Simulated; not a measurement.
Harmonic frequencies (cm⁻¹) at PBE0-D4/def2-TZVP from the program: 116, 133, 221, 340, 392, 581, 617, 650, 732, 797, 910, 920, 928, 934, 949, 953, 1012, 1060, 1090, 1115, 1146, 1238, 1440, 1471, 1854, 2215, 2221, 2227, 3123, 3133, 3151, 3205, 3236.

(1) Which molecule is it?
A. `[SiH3]/C=[CH]\[GaH2]`
B. `C=CC(=C)[SiH3]`
C. `CC#CC[SiH3]`
D. `C=C1CC1[SiH3]`

## Answers

(1) D.

Wall times of runs on species here: PBE0-D4/def2-TZVP vibrational analysis (4 runs), 2.1 to 3.1 min each. They ran on 4 threads of various Arm Neoverse and Intel Xeon processors. Shared hosts; development build.
